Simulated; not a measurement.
Calculated with an electronic-structure code (gas phase, PBE0-D4/def2-TZVP geometries, no zero-point term in ΔE). CBS: MP2 limit from def2 TZ/QZ plus the TZ coupled-cluster correction, frozen cores. This one scheme is used for every species. DFT in def2-TZVPP. One conformer a species, not always the lowest.

`BNCC=C` + `F[SiH2]F` → `B[SiH](F)F` + `C=CCN`  (formal exchange of groups at a B–N bond)

```csv
level,ΔE (kcal/mol),difference from CCSD(T)/CBS
LDA (SPW92),50.9,4.1
revPBE-D4,45.8,-1.0
r2SCAN0-D4,47.3,0.5
BHLYP-D4,47.2,0.4
CAM-B3LYP-D4,48.3,1.5
ωB97M-V,47.7,0.9
B2PLYP,48.1,1.3
PBE0,46.1,-0.7
r2SCAN0,47.2,0.4
HF/def2-SVP,46.6,-0.2
CCSD/def2-SVP,50.3,3.5
CCSD(T)/def2-SVP,51.2,4.4
CCSD/def2-TZVPP,46.4,-0.4
MP2/def2-QZVPP,49.1,2.3
HF/CBS(def2),45.0,-1.8
CCSD/CBS(def2),46.0,-0.8
CCSD(T)/CBS,46.8,0
```

Question: What do rigid-rotor, harmonic-oscillator terms from PBE0-D4/def2-TZVP frequencies (298.15 K, 1 bar) make of the CCSD(T)/CBS value? (An estimate is asked.)

Answer: the program gave: ΔZPE = -0.8 kcal/mol, ΔH = +46.8 kcal/mol, ΔS = 34 J/(mol·K), ΔG = +44.4 kcal/mol. Modes under 50 cm⁻¹ make the entropy rough.

Largest T1 diagnostic among the species: 0.012.

At CCSD(T), def2-SVP lies +4.4 kcal/mol from the extrapolated value and def2-TZVPP +0.4 kcal/mol. In def2-TZVPP, CCSD(T) changes the Hartree–Fock value by +2.3 kcal/mol (the triples alone add +0.8 kcal/mol) and MP2 changes it by +4.4 kcal/mol.

CCSD(T)/CBS has its own doubt, a few kJ/mol and more with outer-core shells, so smaller differences from it don't rank the levels.

Wall times of runs on species here (5 to 13 atoms): revPBE-D4/def2-TZVPP single point (4 runs), 0.45 to 1.9 s each; CAM-B3LYP-D4/def2-TZVPP single point (4 runs), 0.65 to 3.3 s each; wB97M-V/def2-TZVPP single point (4 runs), 2 to 11 s each; PBE0-D4/def2-TZVP vibrational analysis (4 runs), 4.1 s to 2.8 min each. They ran on 2 to 4 threads of Arm Neoverse V1 or Arm Neoverse V2 (where recorded). Some hosts were shared, so the times are rough. The program was a development build.
